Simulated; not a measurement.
Results of a calculation; reference values are marked as such.
Ti+, configuration [Ar] 3d2 4s1 (the NIST ground configuration). Code: a radial shooting solver on a logarithmic mesh with Libxc functionals. Model: scalar-relativistic Kohn-Sham, PBEsol, spin-polarised, spherical densities, finite nucleus; open shells are filled with parallel spins first; Fermi nuclear charge, rms radius 3.5921 fm.

X-ray form factor f0, the Fourier transform of the density (f0(0) = 21):

| sin(theta)/lambda (1/angstrom) | f0 (electrons) |
|---|---|
| 0.05 | 20.498 |
| 0.1 | 19.237 |
| 0.15 | 17.668 |
| 0.2 | 16.083 |
| 0.25 | 14.584 |
| 0.3 | 13.200 |
| 0.4 | 10.861 |
| 0.5 | 9.161 |
| 0.6 | 8.014 |
| 0.8 | 6.669 |
| 1 | 5.737 |
| 1.25 | 4.643 |
| 1.5 | 3.652 |
| 2 | 2.290 |

Timing: the run behind this needed 0.14 s of wall time on one thread (processor not recorded).
